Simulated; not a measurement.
Results of a calculation; reference values are marked as such.
Species: neutral darmstadtium. Configuration: [Rn] 5f14 6d9 7s1 (a chosen configuration; the ground configuration is not known). Level of theory: Dirac Kohn-Sham, PBEsol, spin-unpolarised, spherical densities, point nucleus; open shells fill j = l - 1/2 first (a radial shooting solver on a logarithmic mesh with Libxc functionals).

X-ray form factor f0, the Fourier transform of the density (f0(0) = 110):

sin(theta)/lambda (1/angstrom)  f0 (electrons)
0.05                                   108.580
0.1                                    104.829
0.15                                    99.811
0.2                                     94.417
0.25                                    89.133
0.3                                     84.154
0.4                                     75.255
0.5                                     67.673
0.6                                     61.231
0.8                                     51.105
1                                       43.744
1.25                                    37.094
1.5                                     32.071
2                                       24.262

Time and hardware: the calculation behind this took 5.9 s on one thread (processor not recorded).
